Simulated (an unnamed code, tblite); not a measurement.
Two members of one family (Porphine complexes), computed with the unnamed code in the gas phase; def2 core potentials for Rh, no spin–orbit coupling. The two geometries come from different levels. Binding counts from free atoms in the multiplicity of their measured ground term, without zero-point energy. Singlets are spin-restricted. Sets without diffuse functions give affinities that are too small. Names give formal oxidation states. A dash marks a value that wasn't run or was left out as unsound. The structures are stationary points that may keep the symmetry of their start. Remarks come from the PBE and PBE0 runs and from stability tests at other levels; not every state was tested. A HOMO above zero means that the electron is unbound at that level and held by the basis, or that self-interaction error raises the level; the energy of removing that electron tells which. HOMO above LUMO (over both spins in singlets and doublets, within one spin in higher multiplets; at PBE or PBE0), or a gap under 0.15 eV within one spin, warns that the state may not be the lowest or that an electron is smeared out.

First: ScCl porphine (singlet, charge 0, PBE-D4/def2-SVP geometry).

Cartesian coordinates in Å:
```
C -1.5170 -2.7307 -2.9940
C -2.0589 -1.5599 -3.4713
C -1.6049 -0.4988 -2.5946
C -1.9648 0.8550 -2.7074
C -1.6102 1.8973 -1.8340
C -2.0685 3.2676 -1.9392
C -1.5289 3.9513 -0.8746
C -0.7409 2.9993 -0.1188
C -0.0503 3.2823 1.0720
C 0.6575 2.3701 1.8733
C 1.2879 2.6837 3.1399
C 1.8306 1.5131 3.6166
C 1.5304 0.4833 2.6419
C 1.8737 -0.8739 2.7653
C 1.5349 -1.9130 1.8819
C 1.8378 -3.3148 2.0862
C 1.2989 -3.9984 1.0210
C 0.6659 -3.0144 0.1674
C -0.0401 -3.2996 -1.0144
C -0.7322 -2.3843 -1.8257
N -0.7947 -1.0242 -1.6095
N 0.8303 -1.7558 0.7074
N 0.8249 1.0299 1.5901
N -0.7998 1.7621 -0.7261
H -1.6437 -3.7461 -3.3879
H -2.7201 -1.4219 -4.3347
H -2.6212 1.1211 -3.5487
H -2.7302 3.6504 -2.7253
H -1.6602 5.0082 -0.6118
H -0.0973 4.3193 1.4324
H 1.3007 3.6760 3.6063
H 2.3771 1.3519 4.5532
H 2.4397 -1.1578 3.6650
H 2.3856 -3.7208 2.9448
H 1.3147 -5.0788 0.8318
H -0.0844 -4.3566 -1.3167
Sc 0.5826 0.1185 -0.3717
Cl 2.4949 0.5095 -1.5902
```

```json
{"level": "PBE-D4/def2-SVP", "HOMO (eV)": "-5.21", "LUMO (eV)": "-3.19", "gap (eV)": "2.02", "vertical EA (eV)": "–", "binding per atom (eV)": "5.82"}
{"level": "PBE-D4/def2-TZVP", "HOMO (eV)": "-5.29", "LUMO (eV)": "-3.27", "gap (eV)": "2.02", "vertical EA (eV)": "1.64", "binding per atom (eV)": "–"}
{"level": "r2SCAN-D4/def2-TZVP", "HOMO (eV)": "-5.42", "LUMO (eV)": "-3.25", "gap (eV)": "2.17", "vertical EA (eV)": "–", "binding per atom (eV)": "–"}
{"level": "PBE0-D4/def2-SVP", "HOMO (eV)": "-5.93", "LUMO (eV)": "-2.72", "gap (eV)": "3.21", "vertical EA (eV)": "–", "binding per atom (eV)": "5.65"}
{"level": "PBE0-D4/def2-TZVP", "HOMO (eV)": "-5.97", "LUMO (eV)": "-2.76", "gap (eV)": "3.21", "vertical EA (eV)": "1.68", "binding per atom (eV)": "5.55"}
```

Metal–donor distances: 4 × N 2.18 Å, 1 × Cl 2.30 Å. Remarks: restricted SCF unstable in HF, HOMO above zero (-1 doublet), gap within one spin near zero at PBE or PBE0 (-1 doublet).

Second: RhCl porphine (singlet, charge 0, r2SCAN-D4/def2-SVP geometry).

```xyz
38

C     3.608    2.198   -0.733
C     3.806    1.887    0.583
C     2.644    1.152    1.018
C     2.464    0.639    2.298
C     1.353   -0.070    2.742
C     1.189   -0.591    4.077
C    -0.016   -1.234    4.106
C    -0.591   -1.107    2.789
C    -1.813   -1.644    2.403
C    -2.389   -1.531    1.142
C    -3.662   -2.095    0.766
C    -3.861   -1.782   -0.550
C    -2.709   -1.028   -0.979
C    -2.517   -0.537   -2.266
C    -1.418    0.193   -2.703
C    -1.242    0.694   -4.044
C    -0.038    1.335   -4.074
C     0.526    1.228   -2.751
C     1.762    1.742   -2.372
C     2.324    1.653   -1.103
N     1.746    1.040   -0.017
N    -0.340    0.548   -1.928
N    -1.836   -0.869    0.071
N     0.249   -0.377    1.982
H     4.264    2.747   -1.407
H     4.660    2.128    1.216
H     3.269    0.805    3.018
H     1.915   -0.471    4.882
H    -0.489   -1.753    4.940
H    -2.371   -2.205    3.156
H    -4.313   -2.654    1.437
H    -4.709   -2.032   -1.186
H    -3.300   -0.746   -3.000
H    -1.964    0.563   -4.852
H     0.441    1.844   -4.911
H     2.343    2.258   -3.139
Rh   -0.001    0.002    0.001
Cl    1.016   -1.930   -0.610
```

What does the change do? Estimate second minus first.


| level | Δ HOMO (eV) | Δ LUMO (eV) | Δ gap (eV) | Δ vertical EA (eV) | Δ binding per atom (eV) |
| --- | --- | --- | --- | --- | --- |
| PBE-D4/def2-SVP | 0.16 | -0.47 | -0.63 | – | -0.09 |
| PBE-D4/def2-TZVP | 0.17 | -0.48 | -0.64 | 0.15 | – |
| r2SCAN-D4/def2-TZVP | 0.06 | -0.44 | -0.50 | – | – |
| PBE0-D4/def2-SVP | 0.05 | -0.03 | -0.08 | – | -0.11 |
| PBE0-D4/def2-TZVP | 0.09 | -0.06 | -0.15 | 0.15 | -0.10 |

Metal–donor distances: 4 × N 2.03 Å, 1 × Cl 2.27 Å. The relaxed triplet lies at 0.83 eV (r2SCAN-D4/def2-TZVP) to 0.94 eV (PBE0-D4/def2-TZVP) from the singlet. Remarks: restricted SCF unstable in HF, HOMO above zero (-1 doublet), gap within one spin near zero at PBE or PBE0 (-1 doublet).

Timing: PBE-D4/def2-SVP single point in the unnamed code (2 runs), 3.1 to 4.9 s each on one NVIDIA H100 GPU, with 2 threads; PBE0-D4/def2-SVP single point in the unnamed code (2 runs), 3.4 to 5.5 s each on one NVIDIA H100 GPU, with 2 threads; PBE-D4/def2-TZVP single point in the unnamed code (7 runs), 4.6 to 14 s each on one NVIDIA H100 GPU, with 2 threads; r2SCAN-D4/def2-TZVP single point in the unnamed code (5 runs), 9 to 21 s each on one NVIDIA H100 GPU, with 2 threads; PBE-D4/def2-SVP relaxation in the unnamed code, 23 s on one NVIDIA H100 GPU, with 2 threads; r2SCAN-D4/def2-SVP relaxation in the unnamed code, 48 s on one NVIDIA H100 GPU, with 2 threads. This isn't a like-for-like benchmark. The hosts and some GPUs were shared with other jobs. The unnamed code was a development build.
